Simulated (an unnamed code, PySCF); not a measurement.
C₂H₇F₂NSi, singlet, at a GFN2-xTB geometry. Base run: CASSCF(2,2)/STO-3G (PySCF).

The PySCF input:
```python
from pyscf import gto, scf, mcscf
import numpy

mol = gto.M(
    atom='''
Si    0.72274237   -0.14007618    0.42230182
F     1.80153939    0.24374046   -0.69079993
F     0.72631103   -1.73541828    0.49290345
N    -0.80003145    0.32761717   -0.17893851
C    -2.02827728   -0.25685070    0.31388475
C    -1.01164481    1.61445137   -0.80531126
H     1.23311753    0.33963409    1.68798430
H    -1.82752530   -1.24153754    0.72604460
H    -2.73892773   -0.35768596   -0.50972979
H    -2.48653794    0.36562328    1.09034410
H    -1.41016563    2.34688769   -0.09461863
H    -1.72602691    1.50674731   -1.62481768
H    -0.07322835    1.98757384   -1.20523557
''',
    basis='sto-3g',
    verbose=4,
)

mf = scf.RHF(mol)
mf.kernel()
mc = mcscf.CASSCF(mf, 2, 2)
mc.fix_spin_(ss=0.0)
mc.kernel()
occ = numpy.linalg.eigvalsh(mc.fcisolver.make_rdm1(mc.ci, mc.ncas, mc.nelecas))[::-1]
ss = mc.fcisolver.spin_square(mc.ci, mc.ncas, mc.nelecas)[0]
print('natural occupations', occ.round(4), ' <S^2>', round(ss, 4))
```

Programs used: unnamed code, PySCF; a row that names a program was run with it.

Variants of this job, named by their change:

```json
[
 {"change": "base", "ΔE vs base (mEh)": "0.000", "natural occupations": "1.98 0.02", "<S^2> of the state": "0.00", "outcome": "converged"},
 {"change": "code = unnamed; correction = SC-NEVPT2, all electrons", "ΔE vs base (mEh)": "-201.5", "natural occupations": "-", "<S^2> of the state": "-", "outcome": "converged"},
 {"change": "correction = SC-NEVPT2", "ΔE vs base (mEh)": "-202.1", "natural occupations": "1.98 0.02", "<S^2> of the state": "0.00", "outcome": "converged"},
 {"change": "orbitals = fixed (CASCI)", "ΔE vs base (mEh)": "14.112", "natural occupations": "2.00 0.00", "<S^2> of the state": "0.00", "outcome": "converged"},
 {"change": "active space = 10 electrons, 9 orbitals", "ΔE vs base (mEh)": "-44.579", "natural occupations": "2.00 1.99 1.98 1.97 1.97 0.03 0.02 0.02 0.00", "<S^2> of the state": "0.00", "outcome": "converged"},
 {"change": "active space = 6 electrons, 7 orbitals", "ΔE vs base (mEh)": "-", "natural occupations": "-", "<S^2> of the state": "-", "outcome": "not converged"},
 {"change": "state_average = 2 states", "ΔE vs base (mEh)": "…", "natural occupations": "-", "<S^2> of the state": "-", "outcome": "converged"},
 {"change": "fix_spin_ = off", "ΔE vs base (mEh)": "0.000", "natural occupations": "1.98 0.02", "<S^2> of the state": "0.00", "outcome": "converged"},
 {"change": "active space = 8 electrons, 8 orbitals", "ΔE vs base (mEh)": "-", "natural occupations": "-", "<S^2> of the state": "-", "outcome": "not converged"},
 {"change": "orbitals = fixed (CASCI); correction = SC-NEVPT2", "ΔE vs base (mEh)": "…", "natural occupations": "2.00 0.00", "<S^2> of the state": "0.00", "outcome": "converged"},
 {"change": "conv_tol = 1e-5", "ΔE vs base (mEh)": "0.000", "natural occupations": "1.98 0.02", "<S^2> of the state": "0.00", "outcome": "converged"}
]
```

### Question
Fill in the missing entries.

### Answer

- state_average = 2 states, ΔE vs base (mEh): 23.236
- orbitals = fixed (CASCI); correction = SC-NEVPT2, ΔE vs base (mEh): -198.4

Active orbitals are taken around the Fermi level unless the row says otherwise; CASSCF can end in different local minima, and two programs can end on different orbitals. State-averaged rows give the lowest state.
